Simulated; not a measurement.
`CB(N)[SiH2]Cl` + `C[O][In]([F])[Cl]` → `NB(F)[SiH2]Cl` + `C[O][In]([CH3])[Cl]`  (redistribution)

Computed with an electronic-structure code on PBE0-D4/def2-TZVP structures; ΔE is electronic, products minus reactants. CCSD(T)/CBS adds triple-zeta CCSD(T) − MP2 to the extrapolated MP2 energy (def2 sets, frozen cores). Functionals use def2-TZVPP. B3LYP here is the variant with VWN-RPA as its local correlation; programs differ in this. def2 core potentials past Kr. For In outer-core shells are correlated without core-valence functions, which leaves a few kJ/mol of doubt a bond. Each species was taken in one conformer, which may not be the lowest.

`CB(N)[SiH2]Cl`:

```xyz
12

C     0.038    1.531   -0.512
B    -0.084   -0.025   -0.351
N    -0.256   -0.856   -1.452
Si    0.013   -0.895    1.475
Cl    1.775   -0.318    2.410
H    -0.763    2.042    0.033
H     0.972    1.890   -0.065
H     0.007    1.870   -1.552
H    -0.324   -1.858   -1.397
H    -0.312   -0.503   -2.396
H    -1.094   -0.493    2.385
H     0.028   -2.386    1.423
```

`C[O][In]([F])[Cl]`:

```xyz
8

C     0.126   -1.375    0.051
O     0.506   -0.243   -0.706
In   -0.043    1.560   -0.185
F    -1.276    1.652    1.310
Cl    0.593    3.503   -1.202
H     0.118   -2.237   -0.622
H     0.845   -1.574    0.854
H    -0.869   -1.285    0.500
```

`NB(F)[SiH2]Cl`:

Cartesian coordinates in Å:
```
N -0.799 0.181 -1.399
B -0.735 -0.411 -0.147
F -1.711 -1.249 0.235
Si 0.810 -0.028 1.110
Cl 2.080 1.310 0.156
H -0.089 0.815 -1.724
H -1.550 0.013 -2.050
H 0.384 0.605 2.384
H 1.611 -1.236 1.435
```

`C[O][In]([CH3])[Cl]`:

Cartesian coordinates in Å:
```
C 0.926 -1.252 -1.821
O 0.604 -0.056 -1.158
In -0.308 0.040 0.584
C -0.813 1.811 1.637
Cl -0.773 -2.123 1.355
H 0.456 -1.265 -2.812
H 0.601 -2.152 -1.284
H 2.011 -1.320 -1.963
H -0.278 1.823 2.586
H -1.885 1.813 1.833
H -0.540 2.682 1.044
```

(1) Is it downhill or uphill in electronic energy at CCSD(T)/CBS, and by how much? (Estimate.)

(2) What do these levels give: ωB97M-V, PBE0, B3LYP, MP2/def2-TZVPP, CCSD/def2-TZVPP, MP2/def2-QZVPP? (Best estimate.)

Largest T1 diagnostic among the species: 0.016.

Answers

(1) The program gave: Downhill: ΔE = -85.8 kJ/mol.

(2) The calculation gave: ωB97M-V -88.3, PBE0 -87.5, B3LYP -88.0, MP2/def2-TZVPP -94.3, CCSD/def2-TZVPP -92.2, MP2/def2-QZVPP -90.3 kJ/mol.

From PBE to PBE0 (25 % exact exchange), in def2-TZVPP and without D4, ΔE moves by −4.7 kJ/mol.

Wall-clock times of runs on species here (8 to 12 atoms): PBE0-D4/def2-TZVPP single point (4 runs), 2.7 to 3.3 s each; B97M-V/def2-TZVPP single point, 9.5 s; wB97M-V/def2-TZVPP single point (4 runs), 10 to 13 s each; PBE0-D4/def2-TZVP relaxation (4 runs), 25 s to 2.4 min each; PBE0-D4/def2-TZVP vibrational analysis, 2 min; CCSD(T)/def2-TZVPP single point (4 runs), 1.9 to 5.1 min each. They ran on 4 threads of Arm Neoverse V1 or Arm Neoverse V2. The hosts were shared, so the times are rough. The program was a development build.
